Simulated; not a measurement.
The numbers below are computed, except where a source is named.
The mercury ion Hg2+, configuration [Kr] 4d10 4f14 5p6 5d10 6d2 (not the ground configuration). Code: a radial shooting solver on a logarithmic mesh with Libxc functionals. Model: scalar-relativistic Kohn-Sham, exchange-only r2SCAN, spin-polarised, spherical densities, finite nucleus; open shells are filled with parallel spins first (spin-orbit coupling, left out, can overturn this in heavy ions); meta-GGA in the generalised Kohn-Sham scheme; Fermi nuclear charge, rms radius 5.4648 fm.

Local quantities along the radius. ELF = 1/(1 + alpha^2) is the electron localisation function; alpha = (tau - tau_W)/tau_unif compares the Pauli kinetic energy density with that of the uniform gas (summed over spins). tau is taken from the large components.

```
   r/bohr * ELF (the largest magnitude, 0.999, reaches the edge; | marks zero)
  0.00101 |                                                      *
 0.001379 |                                                      *
   0.0019 |                                                      *
 0.002595 |                                                      *
 0.003574 |                                                      *
 0.004883 |                                                      *
  0.00667 |                                                     *
 0.009186 |                                                    *
  0.01255 |                                              *
  0.01714 |                             *
  0.02361 |                 *
  0.03225 |                         *
  0.04407 |                                      *
  0.06068 |                                    *
   0.0829 |                    *
   0.1142 |                          *
    0.156 |                                      *
   0.2131 |                      *
   0.2934 |                     *
   0.4009 |                                       *
   0.5477 |                            *
   0.7542 |              *
     1.03 |                                *
    1.408 |                               *
    1.939 |          *
    2.648 | *
    3.647 |         *
    4.982 |        *
    6.807 | *
    9.374 *
```

On this mesh the ELF has minima near r = 0.024, 0.097, 0.25, 0.75, 2.6 bohr, which separate the shells, and maxima near 0.052 (0.74), 0.16 (0.72), 0.40 (0.72), 1.2 (0.64), 4.2 (0.20).

The calculation behind this took 0.3 s on one thread (processor not recorded).
